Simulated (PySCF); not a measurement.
This PySCF input asks for the NMR shieldings of SMILES [H]/N=C/C=[C](\F)[GeH2][F], C₃H₅F₂GeN; the geometry comes from GFN2-xTB.

```python
import basis_set_exchange as bse
import numpy as np
from pyscf import gto, dft
from pyscf.prop import nmr

atoms = """
N    -2.799339   -0.260593    0.984510
C    -1.968165   -0.029503    0.065295
C    -0.548832   -0.133042    0.352329
C     0.424837    0.047239   -0.539337
F     0.131212    0.338653   -1.827749
Ge    2.364258   -0.036499   -0.222080
F     2.665172    1.227229    0.942706
H    -3.778279   -0.172491    0.723008
H    -2.223615    0.247703   -0.965171
H    -0.276048   -0.367783    1.371653
H     3.157889    0.390757   -1.420754
H     2.852110   -1.252357    0.509563
"""
names = dict.fromkeys(["N", "C", "F", "Ge", "H"], "pcSseg-1")
basis = {el: gto.basis.parse(bse.get_basis(n, elements=[el], fmt="nwchem")) for el, n in names.items()}
mol = gto.M(atom=atoms, basis=basis, charge=0, verbose=0)
mf = dft.RKS(mol, xc="PBE0")
mf.grids.level = 2
mf.grids.alignment = dft.numint.BLKSIZE   # the property module wants whole blocks of grid points
mf.conv_tol = 1e-9
mf.kernel()

calc = nmr.RKS(mf)   # GIAO
C = mf.mo_coeff
Co = C[:, mf.mo_occ > 0]
resp = mf.gen_response(singlet=True, hermi=2)
def vind(x):   # induced exchange potential for any number of trial vectors
    d = np.einsum("pi,xij,qj->xpq", C, 2 * x.reshape(-1, C.shape[1], Co.shape[1]), Co, optimize=True)
    return np.einsum("xpq,pi,qj->xij", resp(d - d.transpose(0, 2, 1)), C, Co, optimize=True).ravel()
mo1, _ = nmr.rhf.solve_mo1(calc, with_cphf=vind)
sigma = calc.kernel(mo1)
for i, s in enumerate(sigma):   # ppm
    print("%2d %-2s %9.2f" % (i, mol.atom_pure_symbol(i), np.trace(s) / 3))
```

Q: What are the results?

A: 
```
 0 N    -115.67
 1 C      22.02
 2 C      51.25
 3 C       3.95
 4 F     272.71
 5 Ge   1337.08
 6 F     414.22
 7 H      19.80
 8 H      22.67
 9 H      25.30
10 H      26.11
11 H      25.96
```

These numbers come from an equivalent density-fitted implementation of the same equations, which agrees with the script to about 0.01 ppm for H and up to a few tenths of a ppm for heavy atoms, so last digits may differ.

Relativistic effects, spin–orbit coupling among them, are left out; they matter for Ge and for the light atoms bonded to it.

Size and cost of the density-fitted run: 168 basis functions, 40 s wall time on 1 thread of an Arm Neoverse N1, shared host; peak memory 0.82 GiB.
